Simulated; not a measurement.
Results of a calculation; reference values are marked as such.
The seaborgium ion Sg7+, configuration [Rn] 5f12 6f1 (not the ground configuration). Code: a radial shooting solver on a logarithmic mesh with Libxc functionals. Model: Dirac Kohn-Sham, LDA (Slater exchange, Perdew-Wang correlation), spin-unpolarised, spherical densities, point nucleus; open shells are shared between the two j in proportion to 2j + 1.

Spin-orbit splittings of the eigenvalues, e(l+1/2) - e(l-1/2), with zeta = 2 splitting/(2l+1) and mean radii in bohr:

| shell | occ. | splitting (eV) | zeta (eV) | <r> j=l-1/2 | <r> j=l+1/2 |
|---|---|---|---|---|---|
| 2p | 6 | 7988 | 5325 | 0.03521 | 0.04758 |
| 3p | 6 | 1908 | 1272 | 0.1092 | 0.1313 |
| 3d | 10 | 346.6 | 138.6 | 0.1122 | 0.1184 |
| 4p | 6 | 531.7 | 354.4 | 0.2488 | 0.2900 |
| 4d | 10 | 90.27 | 36.11 | 0.2821 | 0.2935 |
| 4f | 14 | 25.92 | 7.406 | 0.2738 | 0.2791 |
| 5p | 6 | 146.5 | 97.70 | 0.5165 | 0.5998 |
| 5d | 10 | 21.41 | 8.563 | 0.6425 | 0.6687 |
| 5f | 12 | 4.054 | 1.158 | 0.8111 | 0.8290 |
| 6p | 6 | 30.08 | 20.06 | 1.122 | 1.316 |
| 6f | 1 | 0.4672 | 0.1335 | 2.363 | 2.392 |

Run time: the run behind this took 0.22 s (wall time) on one thread of Arm Neoverse V2. The host was shared, so the time is rough.
